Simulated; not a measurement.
Polarisabilities and homonuclear dispersion coefficients (atomic units). Code: a radial shooting solver on a logarithmic mesh with Libxc functionals. Model: scalar-relativistic Kohn-Sham, LDA (Slater exchange, Perdew-Wang correlation), spin-unpolarised, spherical densities, finite nucleus; Fermi nuclear charge, rms radius of each element as measured or else 0.836 A^(1/3) + 0.57 fm. Response by self-consistent Sternheimer equations with the Hartree and adiabatic LDA kernel, the relativistic mass of each level held fixed and spin-orbit coupling left out. For heavy and open-shell atoms this level of theory can miss by tens of per cent. "Uncoupled" leaves out the induced potential. Quadrupole and octupole values are given only where no p, d or f shell is open.

| species | configuration | alpha1 (bohr^3) | alpha1, uncoupled | alpha2 (bohr^5) | alpha3 (bohr^7) | C6 | C8 | recommended alpha1 |
|---|---|---|---|---|---|---|---|---|
| Db | [Rn] 5f14 6d3 7s2 | 80.23 | 168.2 | - | - | 1010 | - | 42 +/- 4 |
| C+ | [He] 2s2 2p1 | 6.029 | 10.01 | - | - | 14.60 | - | - |
| Fr | [Rn] 7s1 | 288.6 | 367.8 | 9852 | 357500 | 4605 | 796300 | 317.8 +/- 2.4 |
| Os+ | [Xe] 4f14 5d6 6s1 | 27.04 | 48.81 | - | - | 225.6 | - | - |
| Eu | [Xe] 4f7 6s2 | 163.7 | 329.9 | - | - | 2529 | - | 184 +/- 20 |
| Tc+ | [Kr] 4d5 5s1 | 34.29 | 57.65 | - | - | 256.3 | - | - |
| Cs | [Xe] 6s1 | 352.6 | 452.6 | 12260 | 454900 | 5731 | 1046000 | 400.9 +/- 0.7 |
| Gd | [Xe] 4f7 5d1 6s2 | 140.3 | 282.4 | - | - | 2094 | - | 158 +/- 20 |

Recommended values: Schwerdtfeger and Nagle, table of static dipole polarisabilities (2023 update), measured or computed.

Beside tabulated values, note that spin-unpolarised runs miss the spin-polarisation part of the exchange energy of open shells.

Cost: 8 timed runs behind this took 0.41 to 2.9 s of wall time each (median 2.2 s), on one thread (processor not recorded).
